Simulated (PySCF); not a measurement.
Method: PySCF with PBE0-D3(BJ)/def2-TZVP. Isolated molecules, 0 K electronic values unless said otherwise. 

Reference species (SMILES): `CC(C)=[SiH2]` (neutral, multiplicity 1).

- dipole moment = 0.17 D
- HOMO–LUMO gap = 4.90 eV
- LUMO = -0.95 eV

After one change: the dipole moment rises by 1.05 D; the HOMO–LUMO gap rises by 0.40 eV; the LUMO goes up by 0.45 eV.

**Question.** Which change was made? The new species is one of these.
A. `C=[Si](C)C`
B. `C/C=[SiH]/C`
C. `C=C(C)[SiH3]`
D. `C/C=C/[SiH3]`

**Answer.** B, `C/C=[SiH]/C`
